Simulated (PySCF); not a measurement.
Problem. What does the PBE0-D3(BJ)/def2-SVP structure of `[AlH-]([AsH3+])([CH3])[CH3]` look like in three dimensions?

Solution. 
Z-matrix in Å and degrees, rows numbered from 1:
```
C 
Al  1  1.9757
C   2  1.9775  1  119.83
As  2  2.6683  1   99.47  3   104.50
H   1  1.1028  2  113.06  3  -163.75
H   1  1.1046  2  109.76  3    77.61
H   1  1.1032  2  112.87  3   -41.00
H   2  1.6089  1  118.15  3  -156.65
H   3  1.1047  2  109.83  1   -80.21
H   3  1.1030  2  113.11  1   161.27
H   3  1.1031  2  112.85  1    38.49
H   4  1.5121  2  120.57  1    60.37
H   4  1.5135  2  122.00  1   -61.90
H   4  1.5120  2  118.25  1   178.68
```

As4 (arsenic bonded to Al and 3 H) has angles from 96.7° to 122.0°. Al2 (aluminium bonded to As, 2 C and H) has angles from 93.2° to 119.8°.

Level of theory: PBE0-D3(BJ)/def2-SVP geometry optimisation, gas phase in PySCF 2.14.0.

Point group: near Cs, missed by 0.10 Å at most; the miss may be what the optimiser left on a soft mode. Not checked by PBE0-D3(BJ)/def2-SVP frequencies. The numbers are those of one conformer (C1–Al2–As4–H 60° and -62° and 179°).

Time: 4.4 min of wall time; peak memory 0.54 GiB. Hardware: one thread, Arm Neoverse N1 (aarch64), shared host with 64 logical CPUs at a one-minute load of 20. These figures are those of the optimisation.
